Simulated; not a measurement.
Results of a calculation; reference values are marked as such.
All-electron atom: Ar III in [Ne] 3s2 3p4. Level of theory: scalar-relativistic Kohn-Sham, LDA (Slater exchange, Perdew-Zunger correlation), spin-polarised, spherical densities, finite nucleus; open shells are filled with parallel spins first; Fermi nuclear charge, rms radius 3.4274 fm (a radial shooting solver on a logarithmic mesh with Libxc functionals).

Unscreened Slater integrals over Kohn-Sham orbitals (eV). They are taken over the spin-up orbitals.

F0(3p,3p): 16.851
F2(3p,3p): 8.5036
F0(3p,3s): 17.608
G1(3p,3s): 11.711
F0(3p,2p): 22.936
F2(3p,2p): 4.1764
G0(3p,2p): 1.6827
G2(3p,2p): 1.7028
F0(3s,3s): 18.479
F0(3s,2p): 24.575
G1(3s,2p): 1.9433
F0(2p,2p): 66.171
F2(2p,2p): 30.754

Derived for the open shells (J is the average intra-shell exchange parameter used in DFT+U). 3p: J = F2/5 = 1.701 eV; in LS coupling 1D lies 6 F2/25 = 2.041 eV above 3P.

The run behind this took 0.09 s on one thread of Arm Neoverse V2. The host was shared with other jobs, which can slow a run.
